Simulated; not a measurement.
Consider the ligand exchange at a B–N bond: `C[SiH](F)BN` + H₂S → `C[SiH](F)BS` + NH₃.

Gas-phase electronic energies from the program, PBE0-D4/def2-TZVP geometries. CBS: MP2 limit from def2 TZ/QZ plus the TZ coupled-cluster correction, frozen cores. This one scheme is used for every species. Functionals use def2-TZVPP. HSE06 is defined as in plane-wave codes. Each species was taken in one conformer, which may not be the lowest.

```
             level  ΔE (kJ/mol)  difference from CCSD(T)/CBS
       LDA (SPW92)         50.5                          7.5
         revPBE-D4         39.2                         -3.8
        r2SCANh-D4         42.8                         -0.2
          HSE06-D4         42.7                         -0.3
      CAM-B3LYP-D4         54.5                         11.5
          PBE-QIDH         43.7                          0.7
            r2SCAN         42.8                         -0.2
              PBE0         45.1                          2.1
             HSE06         44.9                          1.9
         CAM-B3LYP         57.0                         14.0
      MP2/def2-SVP         58.7                         15.7
  CCSD(T)/def2-SVP         59.2                         16.2
SCS-MP2/def2-TZVPP         46.7                          3.7
   CCSD/def2-TZVPP         48.0                          5.0
     HF/def2-QZVPP         54.5                         11.5
     MP2/CBS(def2)         40.7                         -2.3
       CCSD(T)/CBS         43.0                            0
```

(1) What do rigid-rotor, harmonic-oscillator terms from PBE0-D4/def2-TZVP frequencies (298.15 K, 1 bar) make of the CCSD(T)/CBS value? (Best estimate.)

Largest T1 diagnostic among the species: 0.014.

Results:

(1) The calculation gave: ΔZPE = +3.6 kJ/mol, ΔH = +47.4 kJ/mol, ΔS = 6 J/(mol·K), ΔG = +45.7 kJ/mol. Modes under 50 cm⁻¹ make the entropy rough.

At CCSD(T), def2-SVP lies +16.2 kJ/mol from the extrapolated value and def2-TZVPP +2.2 kJ/mol. In def2-TZVPP, CCSD(T) changes the Hartree–Fock value by −8.9 kJ/mol (the triples alone add −2.7 kJ/mol) and MP2 changes it by −11.3 kJ/mol.

CCSD(T)/CBS has its own doubt, a few kJ/mol and more with outer-core shells, so smaller differences from it don't rank the levels.

Wall times of runs on species here (3 to 12 atoms): revPBE-D4/def2-TZVPP single point (4 runs), 0.15 to 2 s each on 2 to 4 threads; CAM-B3LYP-D4/def2-TZVPP single point (4 runs), 0.25 to 4.2 s each on 2 to 4 threads; CCSD(T)/def2-SVP single point (4 runs), 0.15 to 5.5 s each on 2 to 4 threads; PBE0-D4/def2-TZVP relaxation (4 runs), 0.6 to 21 s each on 2 to 4 threads; MP2/def2-QZVPP single point (2 runs), 7.5 to 14 s each on 4 threads; PBE0-D4/def2-TZVP vibrational analysis (4 runs), 2.9 s to 2.2 min each on 2 to 4 threads. They ran on various AMD EPYC and Intel Xeon processors (where recorded). Some hosts were shared with other jobs. The program was a development build.
